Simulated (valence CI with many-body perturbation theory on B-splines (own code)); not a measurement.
Values are calculated unless marked as measured or tabulated.
## Sensitivity of CI+MBPT for Rn⁸¹⁺

Method: valence CI with perturbative core correlation (CI+MBPT): three valence electrons over a frozen Dirac-Fock core [He], radial functions for each j: 6 s, 6 p, 5 d, 3 f, 1 g, with the one-electron correlation potential Σ1, the two-electron term Σ2, the three-electron term Σ3, Breit, model QED; selected CI, second order for the rest, scaled by the run's own slope (own B-spline code, finite nucleus).

No measured spectrum was set against this ion. As an estimate, large intervals hold to a few tenths of a per cent, small ones and those within an open d or f shell to about a per cent.

The reference run has the lowest level (2s^2 2p1/2) J=1/2 and an ionisation energy of 26822.0 eV. Its largest variational space holds 3192 state functions.

Levels are named by their leading jj configuration (3d3/2^4 stands for four electrons in 3d with j = 3/2), which in mixed levels can hold well under half, so a name can repeat and another be missing. Letters in brackets count levels of one name in rising energy.

Changed runs:
A. natural orbitals for correlation on → off
B. Breit term on → off; QED terms on → off
C. scale of Σ1 1 → 0; natural orbitals for correlation on → off
D. logarithmic knot step 0.27 → 0.8 (bad on purpose)

Excitation energies of the reference run in × 10³ cm⁻¹, and shifts in cm⁻¹:

| Level | Reference | A | B | C | D |
| --- | --- | --- | --- | --- | --- |
| (2s 2p1/2^2) J=1/2 | 2873.9 | +1725 | -25852 | +5442 | -592 |
| (2s^2 2p3/2) J=3/2 | 23782 | -3223 | +285317 | -6067 | +247 |
| (2s 2p1/2 2p3/2) J=3/2 [a] | 25824 | -5416 | +284002 | -4596 | -362 |
| (2s 2p1/2 2p3/2) J=5/2 | 26171 | -3732 | +428935 | -2912 | -348 |
| (2s 2p1/2 2p3/2) J=1/2 | 26922 | -1333 | +276985 | -515 | -337 |
| (2s 2p1/2 2p3/2) J=3/2 [b] | 26929 | -307 | +352443 | +507 | -340 |
| (2p1/2^2 2p3/2) J=3/2 | 29877 | +1595 | +298531 | +6050 | -982 |
| (2s 2p3/2^2) J=5/2 | 49750 | -7055 | +645798 | -9152 | -104 |
| (2s 2p3/2^2) J=1/2 | 50841 | -2058 | +503669 | -4167 | -90 |
| (2s 2p3/2^2) J=3/2 | 50845 | -2509 | +592062 | -4611 | -87 |
| (2p1/2 2p3/2^2) J=3/2 | 53154 | -4887 | +594638 | -3252 | -765 |
| (2p1/2 2p3/2^2) J=5/2 | 53329 | -2531 | +728137 | -898 | -761 |
| Ionisation energy (eV) | 26822.0 | -1.3 | +60.6 | -1.9 | +0.026 |

Run times: 5 timed runs behind this took 4.2 to 5.2 s of wall time each (median 4.4 s), on one thread of Arm Neoverse V1. The hosts were shared with other jobs, which can slow a run.
